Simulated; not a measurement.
Results of a calculation; reference values are marked as such.
Fm39+, 61 electrons, occupied as [Kr] 4d10 4f14 5s1.

Code: a radial shooting solver on a logarithmic mesh with Libxc functionals. Model: non-relativistic Kohn-Sham, LB94 model potential, spin-polarised, spherical densities, point nucleus; open shells are filled with parallel spins first (spin-orbit coupling, left out, can overturn this in heavy ions); relativity is left out, which matters for an element this heavy.

Energy parts (hartree):
kinetic: 30554.5568
electron-nucleus: -69329.3159
Hartree: 8692.3412
(The LB94 potential has no energy functional, so no total or exchange-correlation energy is given.)

Orbitals (lengths in bohr, moments of r in powers of bohr):
orbital  occ.  eigenvalue (hartree)       <r^4>      <r^2>
1s up       1             -4449.153   2.333e-07  0.0003046
1s down     1             -4449.128   2.333e-07  0.0003046
2s up       1             -825.8816  0.00003590   0.004641
2s down     1             -825.8697  0.00003590   0.004641
2p up       3             -803.2930  0.00002211   0.003397
2p down     3             -803.2838  0.00002211   0.003397
3s up       1             -249.2926    0.001112    0.02746
3s down     1             -249.2822    0.001112    0.02746
3p up       3             -237.9735   0.0009536    0.02492
3p down     3             -237.9642   0.0009536    0.02492
3d up       5             -216.8039   0.0005950    0.01867
3d down     5             -216.7955   0.0005950    0.01867
4s up       1             -98.98465     0.01918     0.1172
4s down     1             -98.99194     0.01924     0.1174
4p up       3             -93.55634     0.01913     0.1160
4p down     3             -93.56485     0.01919     0.1162
4d up       5             -83.41370     0.01839     0.1112
4d down     5             -83.42288     0.01846     0.1114
4f up       7             -69.33348     0.01519    0.09614
4f down     7             -69.33982     0.01527    0.09637
5s up       1             -52.77887      0.1903     0.3773
5s down     0             -52.91400      0.1898     0.3768

The highest occupied level is 5s up at -1436.2 eV. The configuration is held as typed, so some empty levels lie below it. The electron density at the nucleus is 7.237e+05 e/bohr^3. The density falls to 0.001 e/bohr^3 at r = 1.18 bohr. Summed over all electrons, <r^2> = 4.191 bohr^2, which gives a Langevin (diamagnetic) susceptibility term of -3.32 x 10^-6 cm^3/mol. The spin density at the nucleus is 894.6 e/bohr^3 (1s 2.4, 2s 0.4, 3s 0.2, 4s 3.4, 5s 888.2).

Time and hardware: the run behind this took 0.19 s of wall time on one thread (processor not recorded).
